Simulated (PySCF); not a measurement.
CH8FNSi2. Atoms are numbered in the order given.

```xyz
13

N     -1.3884     0.3088     1.3220
Si    -1.5210    -0.2926    -0.3044
Si     0.6029     0.0777    -1.2168
C      1.6946     0.5508     0.2772
F      1.5250    -0.4237     1.2708
H     -0.5867    -0.0075     1.8616
H     -2.2161     0.3813     1.9051
H     -2.5700     0.4942    -1.0198
H     -1.8977    -1.7371    -0.4574
H      0.6314     1.2171    -2.1847
H      1.1731    -1.1274    -1.8892
H      1.3767     1.5230     0.6914
H      2.7689     0.6126     0.0349
```

Geometry: ωB97X-D3(BJ)/def2-SVP. This is a generated structure with no PubChem entry under its InChIKey; it may be hypothetical. The values are those of a single conformer.

Calculation: PBE/def2-TZVP (PySCF).

Atomic charges (e):

```tsv
atom	IAO	meta-Löwdin
N1	-0.84	-0.71
Si2	0.58	0.47
Si3	0.40	0.30
C4	-0.24	-0.14
F5	-0.32	-0.31
H6	0.27	0.24
H7	0.27	0.23
H8	-0.11	-0.08
H9	-0.14	-0.11
H10	-0.09	-0.07
H11	-0.09	-0.07
H12	0.16	0.13
H13	0.16	0.13
```

Question: Give the Mayer and Wiberg (Löwdin basis) orders of the bonds. (An estimate is asked for; the answer gives what the named calculation found.)

Answer: 
```
bond     Mayer  Wiberg
-------  -----  ------
N1–Si2    1.19    1.56
Si2–Si3   0.95    1.08
Si3–C4    0.98    1.17
C4–F5     0.95    1.62
N1–H6     0.90    0.94
N1–H7     0.92    0.95
Si2–H8    0.93    0.93
Si2–H9    0.90    0.93
Si3–H10   0.92    0.92
Si3–H11   0.94    0.92
C4–H12    0.94    0.89
C4–H13    0.94    0.90
```
